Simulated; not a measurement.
Q: Mt, 109 electrons, occupied as [Rn] 5f14 6d7 7s2 (a chosen configuration; the ground configuration is not known). All-electron calculation, Dirac Kohn-Sham, BLYP, spin-unpolarised, spherical densities, point nucleus; open shells are shared between the two j in proportion to 2j + 1. Program: a radial shooting solver on a logarithmic mesh with Libxc functionals. Some entries of the table are withheld. Estimate them.

orbital  occ.  eigenvalue (hartree)  r(max) (bohr)
1s1/2       2             -6576.263       0.005604
2s1/2       2             -1318.518        0.03629
2p1/2       2             -1275.995        0.02420
2p3/2       4             -932.7769        0.03572
3s1/2       2             -350.0695            (1)
3p1/2       2             -331.2142        0.09536
3p3/2       4             -248.7057         0.1178
3d3/2       4             -221.8566        0.08923
3d5/2       6             -207.3530        0.09477
4s1/2       2             -98.17629         0.2310
4p1/2       2                   (2)         0.2260
4p3/2       4                   (3)         0.2673
4d3/2       4             -53.19691         0.2534
4d5/2       6             -49.35731         0.2641
4f5/2       6                   (4)         0.2168
4f7/2       8                   (5)         0.2214
5s1/2       2             -24.57609         0.4624
5p1/2       2             -20.78500         0.4689
5p3/2       4             -14.28707         0.5477
5d3/2       4              -8.97877         0.5690
5d5/2       6              -8.05074         0.5918
6s1/2       2              -4.11630         0.9313
6p1/2       2              -2.83608         0.9875
5f5/2       6              -1.89751            (6)
5f7/2       8              -1.71709            (7)
6p3/2       4              -1.59962          1.190
7s1/2       2              -0.29823          2.268
6d3/2     2.8              -0.26238          1.485
6d5/2     4.2              -0.18152          1.586

A: 
(1) 3s1/2 r(max) (bohr): 0.1042
(2) 4p1/2 eigenvalue (hartree): -89.37969
(3) 4p3/2 eigenvalue (hartree): -66.13874
(4) 4f5/2 eigenvalue (hartree): -32.33996
(5) 4f7/2 eigenvalue (hartree): -31.22381
(6) 5f5/2 r(max) (bohr): 0.6495
(7) 5f7/2 r(max) (bohr): 0.6628

Timing: the run behind this took 0.3 s (wall time) on one thread (processor not recorded).
